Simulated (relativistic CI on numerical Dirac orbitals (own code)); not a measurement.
## Inner-shell lines of Mc¹¹²⁺

Computed by Dirac-Coulomb-Breit CI, separate exchange-only KLI orbitals for each configuration, a model potential for QED, unscaled Slater integrals (own radial code, finite nucleus).

Configurations in the expansion: 1s²2s, 1s2s2p, 1s2s3p, 1s2p², 1s2p3p, 1s²2p. Levels of other configurations are missing.

The table holds the strongest lines. The upper levels have an inner-shell vacancy. Auger decay, open to those above the ionisation limit, is not computed, and radiative decays to configurations outside the model are missing too. Absolute energies can be off by a few tenths of a per cent, so close lines can change order. LS names give the leading component, which can be well under half, for lower levels too. Brackets number the levels in order of energy.

| E (eV) | Upper | Lower | A (s⁻¹) | gA (s⁻¹) |
| --- | --- | --- | --- | --- |
| 165522.2 | 1s2s2p ⁴P°3/2 [4] | 1s²2s ²S1/2 [1] | 7.35e+16 | 2.94e+17 |
| 165616.0 | 1s2p² ⁴P1/2 [6] | 1s²2p ²P°1/2 [2] | 1.14e+17 | 2.28e+17 |
| 165688.9 | 1s2s2p ⁴P°1/2 [5] | 1s²2s ²S1/2 [1] | 4.34e+16 | 8.68e+16 |
| 165758.8 | 1s2p² ²D5/2 [9] | 1s²2p ²P°3/2 [3] | 7.54e+16 | 4.52e+17 |
| 165798.1 | 1s2p² ⁴P3/2 [10] | 1s²2p ²P°3/2 [3] | 7.53e+16 | 3.01e+17 |
| 165829.8 | 1s2p² ²P1/2 [12] | 1s²2p ²P°3/2 [3] | 7.59e+16 | 1.52e+17 |
| 179425.6 | 1s2p² ⁴P3/2 [10] | 1s²2p ²P°1/2 [2] | 5.46e+16 | 2.18e+17 |
| 179457.4 | 1s2p² ²P1/2 [12] | 1s²2p ²P°1/2 [2] | 1.09e+17 | 2.18e+17 |
| 179683.2 | 1s2s2p ²P°3/2 [11] | 1s²2s ²S1/2 [1] | 7.75e+16 | 3.10e+17 |
| 179749.4 | 1s2p² ²D3/2 [14] | 1s²2p ²P°1/2 [2] | 5.43e+16 | 2.17e+17 |
| 179785.1 | 1s2s2p ²P°1/2 [13] | 1s²2s ²S1/2 [1] | 1.05e+17 | 2.10e+17 |
| 179891.6 | 1s2p² ⁴P5/2 [16] | 1s²2p ²P°3/2 [3] | 2.75e+16 | 1.65e+17 |
| 179988.1 | 1s2p² ²P3/2 [17] | 1s²2p ²P°3/2 [3] | 1.63e+17 | 6.54e+17 |
| 180061.8 | 1s2p² ²S1/2 [18] | 1s²2p ²P°3/2 [3] | 8.20e+16 | 1.64e+17 |
| 180170.1 | 1s2s2p ²P°3/2 [15] | 1s²2s ²S1/2 [1] | 3.10e+16 | 1.24e+17 |
| 200836.5 | 1s2p3p ²D5/2 [33] | 1s²2p ²P°3/2 [3] | 1.31e+16 | 7.86e+16 |
| 204465.0 | 1s2p3p ²D3/2 [26] | 1s²2p ²P°1/2 [2] | 1.95e+16 | 7.81e+16 |
| 204763.9 | 1s2s3p ²P°3/2 [29] | 1s²2s ²S1/2 [1] | 2.01e+16 | 8.04e+16 |
| 205044.4 | 1s2p3p ²D5/2 [40] | 1s²2p ²P°3/2 [3] | 2.14e+16 | 1.28e+17 |
| 205124.5 | 1s2p3p ²P3/2 [42] | 1s²2p ²P°3/2 [3] | 1.87e+16 | 7.46e+16 |

Time and hardware: the calculation behind this needed 0.59 s of wall time on one thread (processor not recorded).
